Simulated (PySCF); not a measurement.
H$_{3}$BFNO (SMILES NB(O)F), singlet, geometry from GFN2-xTB.

The PySCF input:
```python
from pyscf import gto, scf, dft
from pyscf.geomopt import geometric_solver
from pyscf.hessian import thermo

mol = gto.Mole()
mol.atom = '''
    B    -0.00829614   -0.00706802    0.01970268
    F     1.29199775   -0.19077503   -0.30200049
    O    -0.45875010   -0.44757323    1.21101917
    H     0.21039425   -0.87016956    1.74816308
    N    -0.83204018    0.63390601   -0.90016760
    H    -1.80449370    0.80370587   -0.72899744
    H    -0.49811753    0.96202282   -1.78665468
'''
mol.basis = 'sto-3g'
mol.verbose = 3
mol.build()

def method(m):
    mf = dft.RKS(m)
    mf.xc = 'pbe0'
    return mf

conv, mol_eq = geometric_solver.kernel(method(mol), maxsteps=100, convergence_set='GAU_TIGHT')
print('optimisation converged:', conv)
print(mol_eq.tostring(format='xyz'))
mf = method(mol_eq)
mf.kernel()
hess = mf.Hessian().kernel()
freq = thermo.harmonic_analysis(mf.mol, hess)
thermo.dump_normal_mode(mf.mol, freq)
th = thermo.thermo(mf, freq['freq_au'], 298.15, 101325)
thermo.dump_thermo(mf.mol, th)
```

### Question
What does this run give for the zero-point energy, nuclear repulsion energy?

### Answer

```yaml
zero_point_energy: 32.3 kcal/mol
nuclear_repulsion_energy: 113.4576 Eh
```
